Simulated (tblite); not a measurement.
C₆H₈F₃P.
Bonds: F1–C2, C2–F3, C2–F4, C2–C5, C5–P6, P6–C7, C7–C8, C8–C9 (double), C9–C10, P6–C10. Hydrogens: H11, H12 on C5; H13, H14 on C7; H15 on C8; H16 on C9; H17, H18 on C10.

Computed geometry: GFN2-xTB, gas phase.

(1) Give the optimised bond lengths and angles.

Answers

(1) 
| bond | length (Å) | order |
| --- | --- | --- |
| F1–C2, C2–F3, C2–F4 | 1.343 | single |
| C2–C5 | 1.503 | single |
| C5–P6 | 1.884 | single |
| P6–C7, P6–C10 | 1.868 | single |
| C7–C8, C9–C10 | 1.498 | single |
| C8=C9 | 1.321 | double |
| C5–H11, C5–H12 | 1.092 | single |
| C7–H13 and 3 like bonds | 1.093 | single |
| C8–H15, C9–H16 | 1.078 | single |

Bonds in one row agree within 0.01 Å and their mean is given. Orders are formal, as drawn. A selection of angles:
| angle | degrees |
| --- | --- |
| F1–C2–F3 | 106.3 |
| F1–C2–C5 | 112.6 |
| F3–C2–C5 | 112.2 |
| C2–C5–P6 | 109.4 |
| C5–P6–C7 | 95.0 |
| C5–P6–C10 | 97.7 |
| C7–P6–C10 | 90.5 |
| P6–C7–C8 | 106.3 |
| C7–C8–C9 | 116.3 |

Torsions: F1–C2–C5–P6 -172° (antiperiplanar); C2–C5–P6–C7 180° (antiperiplanar); C5–P6–C7–C8 80° (synclinal); P6–C7–C8–C9 14° (synperiplanar); C7–C8–C9–C10 0° (synperiplanar); C8–C9–C10–P6 -13° (synperiplanar); C5–P6–C10–C9 -78° (synclinal). The mirror-image conformer, all signs reversed, is as good.

P6 (phosphine phosphorus) is pyramidal (angles 97.7°, 95.0° and 90.5°, sum 283.2°, 0.99 Å off the plane of its three neighbours). The 5-membered ring P6–C7–C8–C9–C10 has internal angles of 90.5° to 116.5° (sum 536°, against 540° for a flat polygon); it is puckered, 0.10 Å rms from its mean plane, widest ring torsion 17°. The 4 C–C bonds span 1.321 Å (C8=C9, drawn double) to 1.503 Å (C2–C5, drawn single), a spread of 0.182 Å. Of the pairs four or more bonds apart, F4···H17 is among the closest relative to their van der Waals radii: 2.46 Å, 92 % of the sum of Bondi's values.

Point group: C1 (no symmetry element, even within 0.4 Å). Its GFN2-xTB frequencies are all real (lowest 25 cm⁻¹). One conformer, not necessarily the lowest. 3 starts were optimised and ended at 0.00, 0.00 and 0.02 kcal/mol (GFN2-xTB); the lowest of these is shown.

Wall times with 18 atoms in the input: GFN2-xTB geometry optimisation, 1.2 s; GFN2-xTB harmonic vibrations run, 1.3 s. They ran on one thread of Arm Neoverse N1. Each time covers all that its run computed. The hosts were shared with other jobs.
